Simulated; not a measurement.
Coulomb parameter of the 6d shell of the bohrium ion Bh3+ in the model configuration [Rn] 5f14 6d3 7s1, as a second difference U = [E(n + 1) + E(n - 1) - 2 E(n)] / (1)^2 with all orbitals relaxed. "Bare": the charge of the atom changes with n. "Screened": the 7s shell takes up the change at fixed total charge, which measures U(6d,6d) + U(7s,7s) - 2 U(6d,7s). All-electron calculation, scalar-relativistic Kohn-Sham, PBE, spin-unpolarised, spherical densities, finite nucleus; Fermi nuclear charge, rms radius 5.97 fm (estimated from 0.836 A^(1/3) + 0.57 fm). Program: a radial shooting solver on a logarithmic mesh with Libxc functionals. Estimate both.

Answer. U(bare) = 11.118 eV, U(screened by 7s) = 0.458 eV, against the Slater integral F0(6d,6d) = 13.115 eV with frozen orbitals.

Run times: 5 timed runs behind this took 0.27 to 0.29 s of wall time each (median 0.28 s), on one thread (processor not recorded).
